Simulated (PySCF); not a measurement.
SMILES C=CCCC(F)(F)F (GFN2-xTB optimised geometry):

```
15

C      1.882    -1.629     0.930
C      1.140    -1.061     0.000
C     -0.358    -1.061     0.000
C     -0.901     0.373     0.000
C     -2.414     0.381    -0.033
F     -2.911     1.629    -0.033
F     -2.957    -0.243     1.023
F     -2.909    -0.222    -1.125
H      2.957    -1.613     0.890
H      1.443    -2.144     1.769
H      1.601    -0.550    -0.835
H     -0.732    -1.594     0.876
H     -0.719    -1.575    -0.896
H     -0.586     0.903     0.900
H     -0.549     0.922    -0.875
```

Method: PBE/def2-TZVP (PySCF 2.14.0).

Problem. What are the frontier orbital energies and the dipole moment?

Solution. HOMO-2 -8.80 eV, HOMO-1 -8.39 eV, HOMO -6.67 eV, LUMO -0.98 eV, LUMO+1 0.54 eV; dipole moment 2.09 D.

On the same geometry PBE0/def2-TZVP (PySCF 2.14.0) gives HOMO-2 -10.33 eV, HOMO-1 -9.89 eV, HOMO -7.83 eV, LUMO 0.05 eV, LUMO+1 1.34 eV; dipole moment 2.26 D.

Meta-Löwdin charges at PBE/def2-TZVP: C1 -0.27, C2 -0.10, C3 -0.21, C4 -0.25, C5 0.74, F6 -0.26, F7 -0.26, F8 -0.26, H9 0.13, H10 0.12, H11 0.11, H12 0.12, H13 0.13, H14 0.14, H15 0.13.
